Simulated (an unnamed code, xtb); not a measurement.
One start relaxed at several levels (xtb for GFN2-xTB, else the unnamed code in def2-TZVP; correlated levels with the program's default frozen cores; the unnamed code runs restricted): CH6GaN (intended: SMILES C[NH][GaH2]), every atom displaced at random, sigma 0.10 A.

```xyz
9

C     -0.0672    -0.7857     1.0753
N      0.5643    -0.1395    -0.0998
Ga    -0.3605     0.8872    -1.1991
H     -0.2227    -1.9377     1.0780
H     -1.1453    -0.4786     0.7772
H      0.2200    -0.4518     1.9453
H      1.6232    -0.5506    -0.1207
H      0.6021     1.4711    -2.4634
H     -1.2139     1.9857    -0.9926
```
Charge 0, spin multiplicity 1.

MP2 started from a stationary point reached with PBE0/def2-TZVP. Bonds are judged by distance (1.2 times the sum of covalent radii, 1.32 for bridging hydrogen, 1.5 where pieces are held stiffly; atoms across a flat four-ring of two O, N, S or halogen bridges, and doubly bridged s-block atoms, are not joined).

| level | first stationary point | lowering from it (kcal/mol) | final structure | point group | C–N bonds (Å) | Ga–N bonds (Å) | C–H bonds (Å) | lowest mode (cm⁻¹) | rough cost (core-s, shared machine) |
|---|---|---|---|---|---|---|---|---|---|
| GFN2-xTB | minimum | 0.0 | same bonds | Cs | 1.462 | 1.811 | 1.094 to 1.095 | 152 | - |
| PBE | minimum | 0.0 | same bonds | Cs | 1.453 | 1.831 | 1.100 to 1.105 | 154 | 200 |
| PBE0 | minimum | 0.0 | same bonds | Cs | 1.443 | 1.816 | 1.092 to 1.097 | 156 | 300 |
| MP2 | minimum | 0.0 | same bonds | Cs | 1.454 | 1.813 | 1.090 to 1.094 | 156 | 600 (from a pre-relaxed start) |

GFN2-xTB: Another start of this set ends 1.60 kcal/mol lower at this level ([CH3][GaH][NH2]; C1).
PBE: Another start of this set ends 16.0 kcal/mol lower at this level ([CH3][GaH][NH2]; Cs).
PBE0: Another start of this set ends 16.4 kcal/mol lower at this level ([CH3][GaH][NH2]; Cs).
MP2: Another start of this set ends 18.4 kcal/mol lower at this level ([CH3][GaH][NH2]; Cs).
